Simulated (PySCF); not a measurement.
Compound: [W(SCN)(CO)5]-, C6NO5SW (charge -1 and singlet state).
Bonds: W1–S2, W1–C5, W1–C7, W1–C9, W1–C11, W1–C13, S2–C3, C3–N4, C5–O6, C7–O8, C9–O10, C11–O12, C13–O14.

Computed by this run: PySCF 2.14.0, PBE0-D3(BJ)/def2-SVP geometry optimisation, gas phase, def2 core potentials past Kr; density fitting, grid level 1; the optimiser is geomeTRIC in internal coordinates, started from a GFN2-xTB structure with every atom displaced at random (about 0.03 Å).

Step 0: E = -30571.8925 eV
```
atom  x, y, z in Å  |  force x, y, z in eV/Å
W1     -0.1454   -0.3002   -0.2619   -3.401   4.115  -0.445
S2     -0.2658   -0.2501    2.3867   -0.993  -1.031  -0.351
C3      0.8129    0.9561    2.4583    7.943   6.803   1.820
N4      1.7570    1.8085    2.6160   -6.668  -5.673  -1.180
C5     -0.1972   -0.2498   -2.2728    0.487  -0.260   3.531
O6     -0.2018   -0.2316   -3.4038   -0.183   0.097  -3.168
C7      1.8186   -0.2344   -0.1860    3.041  -0.679  -0.182
O8      2.9786   -0.2361   -0.1599   -0.984   0.222   0.047
C9     -2.2020   -0.2113   -0.1804   -0.511  -0.664  -0.307
O10    -3.3512   -0.2464   -0.1853    0.106   0.286   0.149
C11    -0.2415    1.7656   -0.1887    1.000   1.970   0.047
O12    -0.2213    2.9196   -0.1721   -0.439  -1.107  -0.070
C13    -0.2929   -2.1825   -0.2448    1.210  -5.174   0.354
O14    -0.2675   -3.3512   -0.1622   -0.608   1.095  -0.246
```

Step 1: E = -30573.0635 eV
```
atom  x, y, z in Å  |  force x, y, z in eV/Å
W1     -0.1583   -0.2676   -0.2755   -1.681   1.461  -0.311
S2     -0.2516   -0.2486    2.3868   -0.550  -0.527  -0.472
C3      0.8375    0.9725    2.5776    1.591   1.123   0.723
N4      1.6747    1.7752    2.7939   -0.827  -0.489  -0.269
C5     -0.2030   -0.2358   -2.2746    0.225  -0.206   1.432
O6     -0.2232   -0.2226   -3.4252   -0.093   0.053  -1.070
C7      1.8713   -0.2532   -0.2523    0.886  -0.258  -0.017
O8      3.0245   -0.2592   -0.2494   -0.421   0.077   0.003
C9     -2.2286   -0.2021   -0.1763    0.149  -0.413  -0.211
O10    -3.3772   -0.2177   -0.1545   -0.018   0.168   0.084
C11    -0.2265    1.8298   -0.2622    0.593  -0.074   0.091
O12    -0.2396    2.9760   -0.2853   -0.214  -0.151  -0.029
C13    -0.2547   -2.2649   -0.2212    0.603  -1.720   0.241
O14    -0.2648   -3.4254   -0.1385   -0.242   0.956  -0.194
```

Step 2: E = -30573.2007 eV
```
atom  x, y, z in Å  |  force x, y, z in eV/Å
W1     -0.2031   -0.2561   -0.2908   -0.269   0.176   0.410
S2     -0.1884   -0.1862    2.3609   -0.074  -0.037  -0.161
C3      0.9158    1.0482    2.6117   -0.627  -0.889  -0.011
N4      1.7012    1.8706    2.8408    0.743   0.906   0.193
C5     -0.2451   -0.2700   -2.2603    0.049   0.044  -0.074
O6     -0.2811   -0.2737   -3.4210    0.001  -0.010  -0.156
C7      1.8509   -0.2501   -0.2228    0.296  -0.068  -0.111
O8      2.9992   -0.2446   -0.1949   -0.132  -0.007   0.021
C9     -2.2586   -0.2520   -0.2410    0.210  -0.003  -0.031
O10    -3.4075   -0.2634   -0.2275   -0.178   0.018   0.015
C11    -0.1718    1.8093   -0.2104   -0.097  -0.045  -0.221
O12    -0.1785    2.9540   -0.2032    0.025   0.163   0.066
C13    -0.2561   -2.2892   -0.2665    0.055  -0.282   0.133
O14    -0.2963   -3.4407   -0.2317    0.000   0.034  -0.073
```

Task: Estimate the geometry and energy of step 3. (The exact step hangs on the optimiser's Hessian estimate; all steps are aligned on step 2, rigid shifts and turns removed.)

Result: E = -30573.2192 eV, largest force 0.463 eV/Å
```
atom  x, y, z in Å  |  force x, y, z in eV/Å
W1     -0.2078   -0.2258   -0.2953    0.268  -0.095  -0.001
S2     -0.1930   -0.2330    2.3575    0.153   0.209  -0.073
C3      0.9135    0.9807    2.7309    0.166   0.142   0.071
N4      1.6827    1.8140    3.0329   -0.311  -0.323  -0.117
C5     -0.2392   -0.2413   -2.2722   -0.118  -0.101  -0.250
O6     -0.2720   -0.2451   -3.4362    0.052   0.012   0.220
C7      1.8621   -0.2812   -0.2899   -0.137   0.243   0.106
O8      3.0084   -0.3072   -0.2926    0.064  -0.082  -0.038
C9     -2.2552   -0.2166   -0.2238    0.036   0.054   0.026
O10    -3.4051   -0.2119   -0.1909   -0.067  -0.026  -0.018
C11    -0.2184    1.8406   -0.3342   -0.023  -0.240   0.129
O12    -0.2557    2.9847   -0.3830    0.029   0.197  -0.030
C13    -0.2078   -2.2768   -0.2051   -0.179   0.125   0.000
O14    -0.2318   -3.4252   -0.1547    0.067  -0.116  -0.025
```

The energy changes by -0.0185 eV. The first-order estimate −F·Δx gives -0.0794 eV and the mean of the old and new forces, exact on a quadratic surface, -0.0179 eV. The step makes an angle of 84° with the force vector and moves no atom by more than 0.201 Å.

The cost below is that of the whole optimisation. Hardware: an Arm Neoverse V1 with one thread, no GPU, shared host with 32 logical CPUs at a one-minute load of 28. Cost: 10 min, 1.3 GiB resident at most.
